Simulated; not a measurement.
Values are calculated unless marked as measured or tabulated.
Species: Lv. Configuration: [Rn] 5f14 6d10 7s2 7p4 (a chosen configuration; the ground configuration is not known).

Level of theory: Dirac Kohn-Sham, XLYP, spin-unpolarised, spherical densities, finite nucleus; open shells fill j = l - 1/2 first; Fermi nuclear charge, rms radius 6.12 fm (estimated from 0.836 A^(1/3) + 0.57 fm) (a radial shooting solver on a logarithmic mesh with Libxc functionals).

Energy parts (eV):
total: -1421621.36
kinetic: 2120427.94
electron-nucleus: -4020624.11
Hartree: 499288.95
exchange-correlation: -20714.14

Orbitals (lengths in bohr, moments of r in powers of bohr; r(90%) holds 90 % of the orbital's charge):
| orbital | occ. | eigenvalue (eV) | <1/r> | <r> | <r^2> | r(90%) | small-component weight |
|---|---|---|---|---|---|---|---|
| 1s1/2 | 2 | -211004.6 | 204.4 | 0.009154 | 0.0001238 | 0.0176 | 2.26e-01 |
| 2s1/2 | 2 | -43654.31 | 55.60 | 0.03748 | 0.001743 | 0.0610 | 5.63e-02 |
| 2p1/2 | 2 | -42728.41 | 57.03 | 0.02864 | 0.001095 | 0.0509 | 5.74e-02 |
| 2p3/2 | 4 | -29406.00 | 30.00 | 0.04280 | 0.002242 | 0.0699 | 4.19e-02 |
| 3s1/2 | 2 | -11800.61 | 19.23 | 0.1000 | 0.01164 | 0.149 | 1.98e-02 |
| 3p1/2 | 2 | -11308.17 | 19.46 | 0.09191 | 0.01005 | 0.141 | 2.00e-02 |
| 3p3/2 | 4 | -8066.660 | 12.29 | 0.1172 | 0.01603 | 0.176 | 1.54e-02 |
| 3d3/2 | 4 | -7257.178 | 12.19 | 0.09963 | 0.01168 | 0.155 | 1.53e-02 |
| 3d5/2 | 6 | -6730.577 | 11.21 | 0.1063 | 0.01317 | 0.164 | 1.44e-02 |
| 4s1/2 | 2 | -3436.686 | 8.118 | 0.2148 | 0.05236 | 0.309 | 7.80e-03 |
| 4p1/2 | 2 | -3186.255 | 8.099 | 0.2096 | 0.05034 | 0.305 | 7.77e-03 |
| 4p3/2 | 4 | -2251.682 | 5.671 | 0.2552 | 0.07411 | 0.368 | 5.99e-03 |
| 4d3/2 | 4 | -1854.601 | 5.504 | 0.2462 | 0.06986 | 0.363 | 5.75e-03 |
| 4d5/2 | 6 | -1710.095 | 5.154 | 0.2579 | 0.07646 | 0.379 | 5.41e-03 |
| 4f5/2 | 6 | -1190.515 | 4.946 | 0.2368 | 0.06463 | 0.360 | 5.05e-03 |
| 4f7/2 | 8 | -1147.498 | 4.816 | 0.2423 | 0.06749 | 0.367 | 4.90e-03 |
| 5s1/2 | 2 | -928.0358 | 3.753 | 0.4224 | 0.1999 | 0.594 | 3.02e-03 |
| 5p1/2 | 2 | -812.5278 | 3.669 | 0.4270 | 0.2052 | 0.606 | 2.92e-03 |
| 5p3/2 | 4 | -537.8010 | 2.730 | 0.5146 | 0.2973 | 0.728 | 2.20e-03 |
| 5d3/2 | 4 | -367.6505 | 2.532 | 0.5396 | 0.3298 | 0.776 | 1.95e-03 |
| 5d5/2 | 6 | -329.8423 | 2.387 | 0.5646 | 0.3608 | 0.811 | 1.81e-03 |
| 6s1/2 | 2 | -186.9651 | 1.701 | 0.8446 | 0.7942 | 1.18 | 9.58e-04 |
| 6p1/2 | 2 | -142.8156 | 1.598 | 0.8905 | 0.8858 | 1.26 | 8.63e-04 |
| 5f5/2 | 6 | -126.7326 | 2.045 | 0.6347 | 0.4656 | 0.947 | 1.38e-03 |
| 5f7/2 | 8 | -118.2033 | 1.991 | 0.6496 | 0.4876 | 0.970 | 1.33e-03 |
| 6p3/2 | 4 | -80.1008 | 1.197 | 1.109 | 1.373 | 1.57 | 5.73e-04 |
| 6d3/2 | 4 | -27.7794 | 0.9575 | 1.364 | 2.119 | 2.00 | 3.76e-04 |
| 6d5/2 | 6 | -22.2357 | 0.8887 | 1.460 | 2.434 | 2.15 | 3.29e-04 |
| 7s1/2 | 2 | -19.9368 | 0.6598 | 1.985 | 4.424 | 2.86 | 1.80e-04 |
| 7p1/2 | 2 | -9.6094 | 0.5459 | 2.377 | 6.449 | 3.52 | 1.22e-04 |
| 7p3/2 | 2 | -3.5432 | 0.3619 | 3.492 | 14.19 | 5.33 | 5.18e-05 |

The highest occupied level is 7p3/2 at -3.543 eV. The electron density at the nucleus is 5.055e+07 e/bohr^3. The density falls to 0.001 e/bohr^3 at r = 4.86 bohr.

The calculation behind this took 0.29 s (wall time) on one thread (processor not recorded).
